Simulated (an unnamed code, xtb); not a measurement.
# Ranking isomers of AlClFH3OSi

4 gas-phase structures of AlClFH3OSi, found in a search over its isomers (lower ones may exist). Each was relaxed with GFN2-xTB; where two conformers were screened, the lower at r2SCAN-D4/def2-SVP is listed:

A. `[F][AlH][O][SiH2]Cl`, a singlet
B. `F[Si@H](Cl)[O][AlH2]`, a singlet
C. `[F][Al]([Cl])[O][SiH3]`, a singlet
D. `F[SiH2][O][AlH][Cl]`, a singlet

Task: Estimate their order in r2SCAN-D4/def2-SVP energy at these geometries, lowest first.

Result: Calculated order at r2SCAN-D4/def2-SVP: C (0.0), D (8.3), A (12.7), B (22.2) kcal/mol.

Energies above the lowest of each column, in kcal/mol; the last columns are at PBE0-D3(BJ)/def2-SVP geometries and were run for some of them only (a dash: not run or not comparable):

```tsv
structure	GFN2-xTB	HF/STO-3G	r2SCAN-D4/def2-SVP	PBE0-D3(BJ)/def2-SVP	CCSD(T)/def2-SVP + ΔMP2/def2-TZVPP
C	0.0	0.0	0.0	0.0	0.0
D	0.5	13.1	8.3	6.5	5.1
A	3.6	23.5	12.7	10.9	–
B	22.4	37.3	22.2	–	–
```

Every level run on C puts it lowest or level with the lowest. Flexible structures stand in one conformer each, not always the lowest. D keeps a small imaginary mode. Frequencies (PBE0-D3(BJ)/def2-SVP) were run for C, D alone. ΔMP2 is the change of the MP2 energy from the smaller to the larger basis.

Over these structures GFN2-xTB departs from r2SCAN-D4/def2-SVP by 4.2 kcal/mol on average once a common shift is removed. The r2SCAN-D4/def2-SVP energy: about 6.6 s on a shared host (unnamed code, xtb 6.7.1).
